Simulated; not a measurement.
Results at the PBE0-D4/def2-TZVP geometry: LUMO energy (B3LYP/def2-TZVPP) -1.51 eV; HOMO energy (PBE/def2-TZVPP) -6.44 eV; HOMO energy (B3LYP/def2-TZVPP) -7.43 eV.

Each molecule was computed in one conformer, which needn't be the lowest.

(1) Which molecule gave them?
A. `C[S][SnH]([F])[Cl]`
B. `C[O][Ga]([OH])[CH2][SiH3]`
C. `FC[S][SnH2][Cl]`
D. `F[B]1[CH2][GeH2]1`

## Answers

(1) C. The others give `C[O][Ga]([OH])[CH2][SiH3]`: -0.69, -6.31, -7.62; `F[B]1[CH2][GeH2]1`: -1.46, -5.85, -6.69; `C[S][SnH]([F])[Cl]`: -1.97, -6.36, -7.36.

B3LYP here is the variant with VWN-RPA as its local correlation; programs differ in this.

Wall-clock times of runs on species here: PBE0-D4/def2-TZVP vibrational analysis (3 runs), 2.2 to 2.5 min each. They ran on 2 to 4 threads of AMD EPYC 7R13 or Arm Neoverse V2 (where recorded), plus one NVIDIA H100 GPU for one of the runs. Some shared hosts and GPUs; development build.
